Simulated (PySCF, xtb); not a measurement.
CCl₃, SMILES [C-](Cl)(Cl)Cl, charge -1.

GFN2-xTB (xtb) at its own geometry gives an orbital gap of 4.89 eV.

The structure is a stationary point at r2SCAN-D4/def2-SVPD.

Problem. What does r2SCAN/def2-TZVPD (PySCF) give? (The exact figures need the calculation; the answer reports its results.)

Solution. gap 3.46 eV (levels -0.67 and 2.80 eV).
